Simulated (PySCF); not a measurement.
Spinor energies of Mt⁹⁸⁺ (meitnerium, charge +98)

Start: [Ne] 3s1; 3s1/2 filled at m_j = +1/2. Calculated with PySCF 2.14 in an even-tempered Gaussian basis (17 s from 49 bohr⁻², ratio 2.4; 15 p from 64 bohr⁻², ratio 2.4; 4 d from 200 bohr⁻², ratio 2.6; 4 f from 300 bohr⁻², ratio 2.6): generalised Hartree-Fock with the X2C-1e Hamiltonian and a Gaussian nucleus; one run each with spin-orbit coupling (SO) switched off, then screened by Boettger's factors.

```json
{"spinor shell": "1s1/2", "electrons": "2", "ε, spin-free (eV)": "-190176.2", "ε, screened SO (eV)": "-189987.7", "weight of nominal j (screened SO)": "1.000", "rms radius, screened SO (bohr)": "0.0114"}
{"spinor shell": "2s1/2", "electrons": "2", "ε, spin-free (eV)": "-46897.4", "ε, screened SO (eV)": "-46848.6", "weight of nominal j (screened SO)": "1.000", "rms radius, screened SO (bohr)": "0.0461"}
{"spinor shell": "2p1/2", "electrons": "2", "ε, spin-free (eV)": "-38596.7", "ε, screened SO (eV)": "-45935.4", "weight of nominal j (screened SO)": "1.000", "rms radius, screened SO (bohr)": "0.0378"}
{"spinor shell": "2p3/2", "electrons": "4", "ε, spin-free (eV)": "-38596.7", "ε, screened SO (eV)": "-36431.0", "weight of nominal j (screened SO)": "1.000", "rms radius, screened SO (bohr)": "0.0493"}
{"spinor shell": "3s1/2", "electrons": "1", "ε, spin-free (eV)": "-18941.3", "ε, screened SO (eV)": "-18932.2", "weight of nominal j (screened SO)": "1.000", "rms radius, screened SO (bohr)": "0.113"}
```

```json
{"quantity": "E (hartree)", "spin-free": "-27916.53244", "screened SO": "-28143.85834"}
{"quantity": "M_J", "spin-free": "1/2", "screened SO": "1/2"}
{"quantity": "⟨J²⟩", "spin-free": "0.750", "screened SO": "0.750"}
{"quantity": "⟨L²⟩", "spin-free": "0.000", "screened SO": "0.235"}
{"quantity": "⟨S²⟩", "spin-free": "0.750", "screened SO": "0.985"}
```

Each row is a mean over spinors that exchange with the open shell spreads, by up to 45.695 eV (1s1/2).

Breit and QED terms are absent; they matter most for the inner s and p1/2 levels.

Densities and radii are taken from the X2C orbitals without a picture-change correction, which distorts them close to the nucleus.

Without spin-orbit coupling the j labels of p, d and f shells carry no meaning; the spin-free column gives the mean over the occupied spinors of each nl shell.
